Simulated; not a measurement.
Results of a calculation; reference values are marked as such.
Removal energies from the roentgenium ion Rg7+, [Rn] 5f14 6d4, by Delta-SCF beside the eigenvalue of the level emptied. Code: a radial shooting solver on a logarithmic mesh with Libxc functionals. Model: scalar-relativistic Kohn-Sham, PBE, spin-polarised, spherical densities, finite nucleus; Fermi nuclear charge, rms radius of each element as measured or else 0.836 A^(1/3) + 0.57 fm. Open shells are filled with parallel spins first.

removed from              final configuration  Delta-SCF (eV)  -eigenvalue (eV)
6d                              [Rn] 5f14 6d3          100.85            93.551
6p                          [Hg] 5f14 6p5 6d4          155.76            147.23
5f                              [Rn] 5f13 6d4          170.79            158.63
6s            [Xe] 4f14 5d10 5f14 6s1 6p6 6d4          229.92            220.03

Run times: 5 timed runs behind this needed 0.41 to 0.46 s of wall time each (median 0.43 s), on one thread (processor not recorded).
